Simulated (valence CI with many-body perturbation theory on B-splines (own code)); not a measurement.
Level structure of Ra³⁸⁺

Method: relativistic CI+MBPT: four valence electrons over a frozen Dirac-Fock core [Kr] 4d10, a basis of 7 s, 7 p, 7 d, 7 f, 4 g, 2 h functions for each j, with the one-electron correlation potential Σ1, the two-electron term Σ2, the three-electron term Σ3, Breit, model QED; selected CI, second order for the rest, scaled by the run's own slope (own B-spline code, finite nucleus).

The last digits are not significant, and no measured levels were compared; by estimate large intervals hold to a few tenths of a per cent, small ones and those within an open d or f shell to about a per cent. Excitations out of the core, of the other parity, are not computed and may begin above about 227 eV (a cautious bound); beyond it only levels of the ground parity were kept, without lifetimes.

Levels 1 to 45 of 123, with energies above the lowest level, (4f5/2^4) J=4. "Leading %" is the weight of the configuration and term that name the level; weights of strongly mixed levels are sums over their largest components and can fall short. In the jj column 3d3/2^4 stands for four electrons in 3d with j = 3/2. Lifetimes count E1, E2, E3, M1 and M2 decay at the calculated energies, and are blank where another channel may lead or the interval is too uncertain; long ones can be off by a factor of two.

```
No.  Configuration  Term   J  E (eV)  Leading %      g  Lifetime              Leading jj
  1            4f4    5I   4   0.000         54  0.720                    4f5/2^4 (86 %)
  2            4f4    3F   2   5.397         34  0.872    29.5 s          4f5/2^4 (96 %)
  3            4f4    5I   5   7.658         78  0.927   98.1 μs    4f5/2^3 4f7/2 (91 %)
  4            4f4    5I   4  11.267         27  0.975   95.3 μs    4f5/2^3 4f7/2 (83 %)
  5            4f4    5I   6  11.474         52  0.996    916 μs    4f5/2^3 4f7/2 (75 %)
  6            4f4    5F   1  11.954         66  0.208    269 μs    4f5/2^3 4f7/2 (96 %)
  7            4f4    3K   7  12.905         38  1.014   27.5 ms    4f5/2^3 4f7/2 (86 %)
  8            4f4    3G   3  13.383         38  1.008    244 μs    4f5/2^3 4f7/2 (96 %)
  9            4f4    5G   2  13.731         44  0.734    234 μs    4f5/2^3 4f7/2 (95 %)
 10            4f4    3K   8  13.810         27  1.027    212 ms    4f5/2^3 4f7/2 (91 %)
 11            4f4    5G   3  14.300         45  1.026   91.2 μs    4f5/2^3 4f7/2 (97 %)
 12            4f4    5S   2  15.006         30  1.415    490 μs    4f5/2^3 4f7/2 (87 %)
 13            4f4    3P   0  15.411         53           226 ms          4f5/2^4 (91 %)
 14            4f4    3G   5  16.917         28  1.098    322 μs    4f5/2^3 4f7/2 (83 %)
 15            4f4    3K   6  18.842         47  0.963   45.0 μs  4f5/2^2 4f7/2^2 (82 %)
 16            4f4    5F   4  19.284         39  1.188    246 μs    4f5/2^3 4f7/2 (62 %)
 17            4f4    5I   7  20.532         52  1.039   81.5 μs  4f5/2^2 4f7/2^2 (76 %)
 18            4f4    3M   8  21.772         40  1.070    105 μs  4f5/2^2 4f7/2^2 (81 %)
 19            4f4    5D   1  22.080         71  1.490    167 μs    4f5/2^3 4f7/2 (93 %)
 20            4f4    5G   4  22.487         42  1.094    109 μs    4f5/2^3 4f7/2 (54 %)
 21            4f4    3H   4  22.813         33  1.035   45.1 μs  4f5/2^2 4f7/2^2 (75 %)
 22            4f4    5F   2  23.213         40  1.129   57.3 μs  4f5/2^2 4f7/2^2 (87 %)
 23            4f4    5G   5  23.465         34  1.131   82.2 μs  4f5/2^2 4f7/2^2 (64 %)
 24            4f4    3G   3  23.538         44  0.940   55.4 μs  4f5/2^2 4f7/2^2 (95 %)
 25            4f4    5F   5  23.915         37  1.124    109 μs  4f5/2^2 4f7/2^2 (66 %)
 26            4f4    3F   2  23.965         29  1.181   72.7 μs  4f5/2^2 4f7/2^2 (80 %)
 27            4f4    3H   6  24.061         36  1.127    520 μs    4f5/2^3 4f7/2 (70 %)
 28            4f4    3P   1  24.555         63  1.025   72.5 μs  4f5/2^2 4f7/2^2 (94 %)
 29            4f4    5D   3  24.708         32  1.233    223 μs  4f5/2^2 4f7/2^2 (60 %)
 30            4f4    3M   9  25.448         69  1.037    113 μs  4f5/2^2 4f7/2^2 (99 %)
 31            4f4    3L   8  25.571         64  1.009    197 μs  4f5/2^2 4f7/2^2 (96 %)
 32            4f4    3F   4  26.110         49  1.176   88.8 μs  4f5/2^2 4f7/2^2 (87 %)
 33            4f4    3P   0  26.250         92           225 μs  4f5/2^2 4f7/2^2 (97 %)
 34            4f4    3H   5  26.311         49  1.067    104 μs  4f5/2^2 4f7/2^2 (78 %)
 35            4f4    5D   2  26.313         37  1.143   69.3 μs  4f5/2^2 4f7/2^2 (66 %)
 36            4f4    3I   6  26.949         58  1.046    142 μs  4f5/2^2 4f7/2^2 (92 %)
 37            4f4    3F   2  26.968         35  0.907   59.4 μs  4f5/2^2 4f7/2^2 (82 %)
 38            4f4    3I   7  28.094         49  1.058    135 μs  4f5/2^2 4f7/2^2 (91 %)
 39            4f4    3F   3  28.864         36  1.135    168 μs  4f5/2^2 4f7/2^2 (66 %)
 40            4f4    3H   6  28.992         45  1.061    115 μs  4f5/2^2 4f7/2^2 (68 %)
 41            4f4    3M  10  29.586         61  1.056   2.60 ms  4f5/2^2 4f7/2^2 (89 %)
 42            4f4    3H   4  30.007         32  1.024   63.9 μs  4f5/2^2 4f7/2^2 (63 %)
 43            4f4    3K   7  30.557         59  1.029   31.7 μs    4f5/2 4f7/2^3 (87 %)
 44            4f4    3H   4  30.598         43  1.046   91.0 μs  4f5/2^2 4f7/2^2 (82 %)
 45            4f4    3K   6  30.698         41  1.077    121 μs  4f5/2^2 4f7/2^2 (74 %)
```

Where two levels of one J and parity lie close, their mixing, g and order are uncertain.

The ionisation energy to 4f3 4I°_9/2 of the next ion comes out as 1661.4 eV (NIST: 1680 ± 80 eV (theoretical)). All 123 levels together are meant to be complete up to 226.828 eV.

The run behind this took 3.3 min on one thread of Intel Xeon at 2.3 GHz. The host was shared with other jobs.
